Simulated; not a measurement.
The tellurium ion Te+, configuration [Kr] 4d10 5s2 5p3.

Calculated with a radial shooting solver on a logarithmic mesh with Libxc functionals: scalar-relativistic Kohn-Sham, B86b exchange with PBE correlation, spin-polarised, spherical densities, point nucleus; open shells are filled with parallel spins first (spin-orbit coupling, left out, can overturn this in heavy ions).

Energy parts (hartree):
part                        energy
total                  -6794.93429
kinetic                 7119.64579
electron-nucleus      -16420.22337
Hartree                 2681.72472
exchange-correlation    -176.08143

Orbitals (lengths in bohr, moments of r in powers of bohr; r(max) is where P^2 peaks; r(90%) holds 90 % of the orbital's charge):
orbital,occ.,eigenvalue (hartree),<r^2>,r(max),<r^4>,r(90%)
1s up,1,-1162.820,0.001048,0.01793,2.870e-06,0.0500
1s down,1,-1162.817,0.001048,0.01793,2.870e-06,0.0500
2s up,1,-178.5928,0.01693,0.1013,0.0004925,0.185
2s down,1,-178.5915,0.01693,0.1013,0.0004924,0.185
2p up,3,-160.3488,0.01339,0.08123,0.0003554,0.170
2p down,3,-160.3462,0.01339,0.08123,0.0003554,0.170
3s up,1,-35.80451,0.1186,0.2926,0.02140,0.473
3s down,1,-35.80179,0.1186,0.2926,0.02140,0.473
3p up,3,-29.87454,0.1189,0.2862,0.02254,0.481
3p down,3,-29.87141,0.1189,0.2862,0.02253,0.481
3d up,5,-20.91063,0.1043,0.2379,0.01994,0.467
3d down,5,-20.90767,0.1043,0.2379,0.01994,0.466
4s up,1,-6.37111,0.6608,0.7009,0.6455,1.10
4s down,1,-6.36425,0.6604,0.7011,0.6439,1.10
4p up,3,-4.53405,0.7693,0.7379,0.9083,1.20
4p down,3,-4.52681,0.7676,0.7381,0.9013,1.20
4d up,5,-1.86151,1.115,0.8108,2.191,1.50
4d down,5,-1.84865,1.097,0.8105,2.095,1.48
5s up,1,-0.89188,4.674,1.789,33.01,2.96
5s down,1,-0.81270,4.624,1.761,32.82,2.95
5p up,3,-0.53447,6.883,2.111,74.52,3.63
5p down,0,-0.45057,7.116,2.093,82.15,3.72
6s up,0,-0.19032,30.79,4.737,1390,7.53
5d up,0,-0.15446,21.34,3.389,794.4,6.59

The highest occupied level is 5p up at -14.544 eV. For comparison, the ionisation energy in NIST's Atomic Spectra Database is 18.6 eV (measured). In exact Kohn-Sham theory the highest level is minus the ionisation energy, but local and semilocal functionals leave it too shallow, through self-interaction and a potential that decays too fast; potentials with the right tail come closer.

The run behind this took 0.28 s (wall time) on one thread (processor not recorded).
